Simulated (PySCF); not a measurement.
From one molecule to another.

First species: C6H11OPS.
InChI=1S/C6H11OPS/c1-7-6-3-4-8(2,9)5-6/h3H,4-5H2,1-2H3/t8-/m1/s1

Second species: 2-methylthiazole, C4H5NS.
InChI=1S/C4H5NS/c1-4-5-2-3-6-4/h2-3H,1H3

Levels: CAM-B3LYP/def2-SVPD for HOMO energy, LUMO energy, HOMO–LUMO gap and static isotropic polarisability; TDDFT CAM-B3LYP/def2-SVPD for lowest singlet excitation; TDA CAM-B3LYP/def2-SVPD for lowest triplet excitation (Tamm–Dancoff); ΔSCF CAM-B3LYP/def2-SVPD for vertical ionisation energy. Geometries: PBE0-D3(BJ)/def2-SVP. Each species is one conformer at its optimised geometry, gas phase, non-relativistic unless stated. Electronic properties by PySCF.

Which has the higher vertical ionisation energy?

The second: 9.08 eV against 8.33 eV, a difference of 0.75 eV.

Which has the higher static isotropic polarisability?

The first: 120.0 au against 70.0 au, a difference of 50.0 au.

Which of the two has the higher HOMO energy, and by how much?

The first: -7.62 eV against -8.27 eV, a difference of 0.65 eV.

Which of the two has the higher LUMO energy, and by how much?

The first: 0.94 eV against 0.32 eV, a difference of 0.62 eV.

Which of the two has the higher S1 energy, and by how much?

The first: 5.98 eV against 5.56 eV, a difference of 0.42 eV.

Which has the higher T1 energy?

The first: 4.21 eV against 3.73 eV, a difference of 0.48 eV.

On the first: The polarisability is 17.78 Å³ as a volume (1 au = 0.148185 Å³), or 1.40 au for each of the 86 electrons. The principal polarisabilities are 101.6, 109.2 and 149.2 au; their mean is the isotropic value.

On the second: No computed singlet falls in the visible range (750 to 380 nm, 1.65 to 3.26 eV); S1 lies 2.30 eV above its blue end. S1 lies 3.03 eV below the HOMO–LUMO gap; its leading configuration is HOMO−1→LUMO, weight 0.95.

Of two timed runs behind this (TDDFT CAM-B3LYP/def2-SVPD; inputs of 11 to 20 atoms), the shorter took 65 s of wall time and the longer 20 min, on one thread of Intel Xeon Platinum 8375C (where recorded). Some hosts were shared with other jobs.
